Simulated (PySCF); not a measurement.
Isomers of C5H12Si. Theory: TDDFT PBE0/def2-SVPD, vertical, gas phase, core orbitals frozen in the response (PySCF). Geometries: GFN2-xTB; one conformer of each isolated species. Triplets are in the Tamm–Dancoff approximation.

A. `C1CC[SiH2]CC1`
B. `C[C@H]1CC[SiH2]C1`
C. `C/C=C\C[SiH2]C`

Lowest singlet levels (six at most, fewer where fewer were computed) with oscillator strengths:

1. 7.44 eV (f 0.014); 7.71 eV (f 0.126); 7.87 eV (f 0.018); 7.97 eV (f 0.055); 8.21 eV (f 0.013); 8.37 eV (f 0.039); T1 7.00 eV
2. 7.21 eV (f 0.002); 7.51 eV (f 0.019); 7.84 eV (f 0.021); 7.92 eV (f 0.001); 8.01 eV (f 0.014); 8.04 eV (f 0.027); T1 7.01 eV
3. 6.27 eV (f 0.032); 6.61 eV (f 0.088); 6.74 eV (f 0.249); 6.97 eV (f 0.102); 7.10 eV (f 0.013); 7.30 eV (f 0.005); T1 4.27 eV

Question: Match each spectrum to its molecule.

Answer: 1 = B, 2 = A, 3 = C.
- A: S1 at 7.21 eV, HOMO→LUMO (98%); Löwdin shares by element: HOMO carbon 46% or more, silicon 17% (atoms not listed hold the other 37%); LUMO carbon 22% or more, silicon 18% (atoms not listed hold the other 60%); HOMO -7.68 and LUMO 0.65 eV; point group Cs.
- B: S1 at 7.44 eV, HOMO→LUMO (92%); Löwdin shares by element: HOMO carbon 52% or more, silicon 22% (atoms not listed hold the other 26%); LUMO carbon 23% or more, silicon 21% (atoms not listed hold the other 55%); HOMO -8.04 and LUMO 0.58 eV.
- C: S1 at 6.27 eV, HOMO→LUMO+1 (48%), HOMO→LUMO (45%); Löwdin shares by element: HOMO carbon 72% or more, silicon 7% (atoms not listed hold the other 22%); LUMO carbon 45% or more, silicon 15% (atoms not listed hold the other 39%); HOMO -6.71 and LUMO 0.44 eV.

Run times: 3 timed runs behind this (TDDFT PBE0/def2-SVPD; inputs of 18 atoms) took 20 to 62 s of wall time each, on one thread of AMD EPYC 9R45 or Arm Neoverse N1 (where recorded). Some hosts were shared with other jobs, which can slow a run.
